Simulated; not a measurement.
GaMe3 (C₃H₉Ga), relaxed as a singlet with RKS r2SCAN-D4/def2-SVP, starting from the GFN2-xTB geometry. Force threshold 0.02 eV/Å.

Start:

```xyz
13

Ga    0.0012    0.0010    0.0056
C     1.8476   -0.0524   -0.8732
H     2.0031    0.8152   -1.5198
H     1.9660   -0.9522   -1.4852
H     2.6456   -0.0644   -0.1252
C    -0.5383   -1.4462    1.3481
H    -1.3836   -2.0312    0.9737
H    -0.8498   -1.0059    2.2998
H     0.2850   -2.1376    1.5491
C    -1.3080    1.4990   -0.4694
H    -2.2352    1.4275    0.1057
H    -1.5675    1.4661   -1.5315
H    -0.8661    2.4812   -0.2777
```

**Question.** Estimate the energy that the relaxation releases and the steps that it takes.

**Answer.** 11.9 kJ/mol, in 4 steps; 6 s on 4 threads of Arm Neoverse V2 on a shared host. No frequencies were taken in this run, so the end may be a saddle point.

**Question.** Does the start keep its bonding and symmetry?

**Answer.** By distances, no bond broke or formed. The bond that changes most is Ga1–C6, from 2.05 to 1.97 Å (atoms count from 1). Point group C3 at the start, C3 at the end, both within 0.05 Å.

**Question.** Predict the relaxed structure.

**Answer.** 
| atom | x (Å) | y (Å) | z (Å) |
| --- | --- | --- | --- |
| Ga1 | 0.003 | 0.004 | 0.007 |
| C2 | 1.779 | -0.036 | -0.849 |
| H3 | 1.966 | 0.820 | -1.515 |
| H4 | 1.890 | -0.962 | -1.441 |
| H5 | 2.574 | -0.062 | -0.084 |
| C6 | -0.503 | -1.398 | 1.298 |
| H7 | -1.371 | -1.963 | 0.917 |
| H8 | -0.825 | -0.946 | 2.252 |
| H9 | 0.306 | -2.114 | 1.508 |
| C10 | -1.273 | 1.440 | -0.441 |
| H11 | -2.217 | 1.379 | 0.121 |
| H12 | -1.511 | 1.410 | -1.519 |
| H13 | -0.819 | 2.428 | -0.253 |
Bond lengths: 3 × C–Ga 1.97 Å; 9 × C–H 1.10 Å.
